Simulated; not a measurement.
Task: At III, 83 electrons, occupied as [Hg] 6p2.5 5f0.5 (fractional occupations, a model configuration). All-electron calculation, Dirac Kohn-Sham, PBEsol, spin-unpolarised, spherical densities, point nucleus; open shells fill j = l - 1/2 first. Program: a radial shooting solver on a logarithmic mesh with Libxc functionals. Some entries of the table are withheld. Estimate them.

| orbital | occ. | eigenvalue (hartree) | <1/r> (bohr^-1) |
|---|---|---|---|
| 1s1/2 | 2 | -3518.619 | 107.4 |
| 2s1/2 | 2 | (1) | 26.71 |
| 2p1/2 | 2 | -613.3859 | 26.64 |
| 2p3/2 | 4 | -517.8597 | 20.80 |
| 3s1/2 | 2 | -156.1544 | 9.776 |
| 3p1/2 | 2 | -145.0806 | 9.680 |
| 3p3/2 | 4 | -123.5471 | 8.147 |
| 3d3/2 | 4 | -105.5551 | 8.050 |
| 3d5/2 | 6 | -101.0273 | 7.718 |
| 4s1/2 | 2 | -37.31974 | 4.166 |
| 4p1/2 | 2 | -32.46668 | 4.055 |
| 4p3/2 | 4 | -27.08531 | 3.525 |
| 4d3/2 | 4 | -19.23043 | 3.334 |
| 4d5/2 | 6 | -18.22722 | 3.218 |
| 4f5/2 | 6 | -7.98764 | 2.906 |
| 4f7/2 | 8 | -7.74892 | 2.862 |
| 5s1/2 | 2 | -7.55921 | 1.772 |
| 5p1/2 | 2 | -5.82462 | 1.654 |
| 5p3/2 | 4 | -4.72450 | 1.459 |
| 5d3/2 | 4 | (2) | 1.200 |
| 5d5/2 | 6 | (3) | 1.157 |
| 6s1/2 | 2 | -1.39499 | 0.6907 |
| 6p1/2 | 2 | -0.97805 | 0.5924 |
| 6p3/2 | 0.5 | -0.83641 | 0.5258 |
| 7s1/2 | 0 | -0.42641 | 0.2903 |
| 6d3/2 | 0 | -0.39494 | 0.3466 |
| 6d5/2 | 0 | -0.38409 | 0.3369 |
| 5f5/2 | 0.5 | -0.22531 | 0.3220 |
| 5f7/2 | 0 | -0.22370 | 0.3151 |

Result: 
(1) 2s1/2 eigenvalue (hartree): -637.8811
(2) 5d3/2 eigenvalue (hartree): -2.26140
(3) 5d5/2 eigenvalue (hartree): -2.11643

The calculation behind this took 0.29 s on one thread (processor not recorded).
